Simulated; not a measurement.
The numbers below are computed, except where a source is named.
These are the eigenvalues of the occupied orbitals of an atom or ion with whole-number occupations (hartree). Code: a radial shooting solver on a logarithmic mesh with Libxc functionals. Model: scalar-relativistic Kohn-Sham, PBE, spin-unpolarised, spherical densities, point nucleus.

| orbital | eigenvalue |
|---|---|
| 1s | -5722.730 |
| 2s | -1159.846 |
| 2p | -925.6455 |
| 3s | -338.7944 |
| 3p | -275.3950 |
| 3d | -230.7737 |
| 4s | -125.6172 |
| 4p | -104.7609 |
| 4d | -87.57858 |
| 4f | -70.80727 |
| 5s | -61.53183 |
| 5p | -53.66590 |

Which element is it, and in what charge state? The configuration may be excited.

Answer. Z = 103, lawrencium, charge +39: Lr39+ in [Kr] 4d10 4f14 5s2 5p2. The list shows which subshells hold electrons but not how many an open one holds; the 1s level, -5722.7 hartree, gives Z - s = 107.0 by -(Z - s)^2/2, which with screening and relativity narrows Z to a few neighbours, and the depths of the outer levels then fix element, charge and occupations together.

Time and hardware: the run behind this took 0.14 s of wall time on one thread (processor not recorded).
